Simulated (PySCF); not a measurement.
**Spin states and ions at one geometry of [Ac(H2O)]3+**

PySCF 2.14.0, RKS TPSS, Ac Stuttgart RSC 1997 with ECP60, O def2-SVP, H def2-SVP; non-relativistic Hamiltonian with scalar-relativistic core potentials where named; density fitting; no spin-orbit coupling; singlets restricted, open shells unrestricted. The geometry is relaxed for charge +3, singlet, vacuum:

```xyz
4

Ac    0.0000    0.0000   -0.0636
O     0.0000    0.0000    2.3417
H     0.7819    0.0000    2.9726
H    -0.7819    0.0000    2.9726
```

Energies count from the relaxed state; an electron taken off or put on is at rest in vacuum. Charges and spins are Mulliken's.

Question: Order these states by energy, lowest first.
A. charge +4, doublet, vacuum
B. charge +3, singlet, vacuum
C. charge +2, doublet, vacuum
D. charge +3, triplet, vacuum

Answer: C (-16.13 eV), B (0.00 eV), D (8.20 eV), A (29.73 eV).

Question: How do charge and spin on the first atom follow?

Answer: 
```json
{"state": "charge +3, singlet, vacuum", "spin squared": "0.00", "charge on Ac1 (e)": "2.57", "spin on Ac1 (e)": "0.00", "dipole about the centre of mass (D)": "3.74"}
{"state": "charge +3, triplet, vacuum", "spin squared": "2.00", "charge on Ac1 (e)": "1.96", "spin on Ac1 (e)": "0.92", "dipole about the centre of mass (D)": "10.52"}
{"state": "charge +4, doublet, vacuum", "spin squared": "0.75", "charge on Ac1 (e)": "2.86", "spin on Ac1 (e)": "0.00", "dipole about the centre of mass (D)": "12.35"}
{"state": "charge +2, doublet, vacuum", "spin squared": "0.75", "charge on Ac1 (e)": "1.65", "spin on Ac1 (e)": "1.00", "dipole about the centre of mass (D)": "3.59"}
```

With an electron taken off (doublet) the charges change, summed by element, by Ac +0.28 e, O +0.53 e, H +0.19 e. The vertical ionisation energy is 29.73 eV, against −ε(HOMO) = 24.92 eV of the relaxed state. The level lies 4.8 eV too high, as is usual for semilocal functionals and global hybrids, which keep a self-interaction error.

With an electron put on (doublet) the charges change, summed by element, by Ac -0.92 e, O -0.00 e, H -0.08 e. The vertical electron affinity is 16.13 eV, against −ε(LUMO) = 18.94 eV of the relaxed state.

Open shells may have lower solutions than those found.

No frequency check is given that shows the relaxed geometry to be a minimum.

Cost: 5 timed runs behind this (inputs of 4 atoms) took 5.4 to 34 s of wall time each (median 10 s), on 2 threads of Intel Xeon 6975P-C (Granite Rapids). The hosts were shared with other jobs, which can slow a run.
